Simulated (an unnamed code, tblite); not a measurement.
Cost and result up the ladder for AlCl2(NCS) (AlCSNCl2) (6 atoms). Charge 0, multiplicity 1. Geometry: PBE-D4/def2-SVP.

```tsv
atom	x (Å)	y (Å)	z (Å)
Al1	0.9903	-0.6765	0.1664
Cl2	2.8790	0.1934	-0.0386
Cl3	0.7884	-2.6981	0.6544
N4	-0.4603	0.3139	-0.0771
C5	-1.4525	0.9920	-0.2439
S6	-2.7448	1.8752	-0.4611
```

The unnamed code on 2 threads of AMD EPYC 7R13 on a shared host; xTB runs through tblite on one thread. Times are rough, summed over both states, and most runs start from the orbitals of an earlier one. PBE0-D4/def2-TZVP serves as the yardstick here, not as an exact answer. The other state is a triplet.

The xTB rows come from tblite.

xTB has no spin-polarisation term.

```
                            level  functions  wall time  vertical triplet (eV)  difference from PBE0-D4/def2-TZVP (eV)
                         GFN1-xTB         44          -                   4.17                                    0.12
                         GFN2-xTB         44          -                   3.94                                   -0.11
                 PBE-D4/def2-TZVP        210       13 s                   4.00                                   -0.05
r2SCAN-D4/def2-TZVP (with forces)        210       28 s                   4.05                                   -0.01
                PBE0-D4/def2-TZVP        210       32 s                   4.05                                    0.00
```
